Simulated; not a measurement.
Coulomb parameter of the 6d shell of the dubnium ion Db3+ in the model configuration [Rn] 5f14 6d1 7s1, as a second difference U = [E(n + 0.5) + E(n - 0.5) - 2 E(n)] / (0.5)^2 with all orbitals relaxed. "Bare": the charge of the atom changes with n. "Screened": the 7s shell takes up the change at fixed total charge, which measures U(6d,6d) + U(7s,7s) - 2 U(6d,7s). Method: scalar-relativistic Kohn-Sham, r2SCAN, spin-unpolarised, spherical densities, finite nucleus; meta-GGA in the generalised Kohn-Sham scheme; Fermi nuclear charge, rms radius 5.96 fm (estimated from 0.836 A^(1/3) + 0.57 fm); computed with a radial shooting solver on a logarithmic mesh with Libxc functionals.

case,configuration,E - E(n) (eV)
start,[Rn] 5f14 6d1 7s1,0.000
bare +0.5,[Rn] 5f14 6d1.5 7s1,-12.970
bare -0.5,[Rn] 5f14 6d0.5 7s1,15.576
screened +0.5,[Rn] 5f14 6d1.5 7s0.5,0.283
screened -0.5,[Rn] 5f14 6d0.5 7s1.5,-0.285

U(bare) = 10.422 eV, U(screened by 7s) = -0.005 eV, against the Slater integral F0(6d,6d) = 12.149 eV with frozen orbitals.

Time and hardware: 5 timed runs behind this needed 0.19 to 0.2 s of wall time each (median 0.2 s), on one thread (processor not recorded).
